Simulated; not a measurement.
The numbers below are computed, except where a source is named.
Zr V, 36 electrons, occupied as [Kr].

Level of theory: scalar-relativistic Kohn-Sham, OLYP, spin-unpolarised, spherical densities, point nucleus (a radial shooting solver on a logarithmic mesh with Libxc functionals).

Energy parts (Ry):
| part | energy |
|---|---|
| total | -7194.38020 |
| kinetic | 7397.82556 |
| electron-nucleus | -17209.37592 |
| Hartree | 2845.75082 |
| exchange-correlation | -228.58066 |

Orbitals (lengths in bohr, moments of r in powers of bohr; r(max) is where P^2 peaks; r(90%) holds 90 % of the orbital's charge):
| orbital | occ. | eigenvalue (Ry) | r(max) | r(90%) |
|---|---|---|---|---|
| 1s | 2 | -1313.158 | 0.02414 | 0.0664 |
| 2s | 2 | -184.9033 | 0.1370 | 0.251 |
| 2p | 6 | -165.2657 | 0.1095 | 0.231 |
| 3s | 2 | -32.98156 | 0.4081 | 0.677 |
| 3p | 6 | -26.57954 | 0.4021 | 0.698 |
| 3d | 10 | -16.08559 | 0.3467 | 0.725 |
| 4s | 2 | -7.04436 | 1.071 | 1.72 |
| 4p | 6 | -5.36825 | 1.163 | 1.93 |
| 4d | 0 | -2.98722 | 1.431 | 2.63 |
| 5s | 0 | -2.51729 | 2.619 | 3.83 |
| 5p | 0 | -2.07384 | 2.912 | 4.26 |

The highest occupied level is 4p at -73.039 eV. The density falls to 0.001 e/bohr^3 at r = 2.90 bohr. For comparison, the ionisation energy in NIST's Atomic Spectra Database is 80.35 eV (semi-empirical). In exact Kohn-Sham theory the highest level is minus the ionisation energy, but local and semilocal functionals leave it too shallow, through self-interaction and a potential that decays too fast; potentials with the right tail come closer. Summed over all electrons, <r^2> = 19.59 bohr^2, which gives a Langevin (diamagnetic) susceptibility term of -15.5 x 10^-6 cm^3/mol.

Run on one thread of a shared host, so times are rough (Arm Neoverse N1): 0.14 s of CPU time, 0.14 s wall, 14 iterations on 2476 mesh points.
